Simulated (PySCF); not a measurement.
Ni(Cp)2 (C10H10Ni), SMILES [Ni+2].c1cc[cH-]c1.[cH-]1cccc1 (of its parts, which are bonded in the computed structure), neutral, multiplicity 3.

The structure is a stationary point at B3LYP-D3(BJ)/def2-SVP. The spin state was assumed, not searched. The isomer is the one that the SMILES or the coordinates give; other isomers of the formula were not compared.

Level of theory: TDA-PBE0/def2-SVP in PySCF.

Vertical excitations; the highest root listed may be one member of a degenerate set. The molecule is in vacuum.

Computed excitation energies, oscillator strengths and character:
```csv
state,energy (eV),λ (nm),f,main pairs
root 1,1.66,747,0.000,"β HOMO−4→LUMO+1, β HOMO−5→LUMO (degenerate set)"
root 2,1.66,747,0.000,"β HOMO−4→LUMO, β HOMO−5→LUMO+1 (degenerate set)"
root 3,1.98,626,0.000,"β HOMO−6→LUMO, β HOMO−5→LUMO+1, β HOMO−4→LUMO (degenerate set)"
root 4,1.98,626,0.000,"β HOMO−6→LUMO+1, β HOMO−5→LUMO, β HOMO−4→LUMO+1 (degenerate set)"
root 5,2.77,447,0.000,"β HOMO−6→LUMO+1, β HOMO−4→LUMO+1, β HOMO−5→LUMO (degenerate set)"
root 6,2.77,447,0.000,"β HOMO−6→LUMO, β HOMO−4→LUMO, β HOMO−5→LUMO+1 (degenerate set)"
```
Unrestricted roots are not spin-pure.
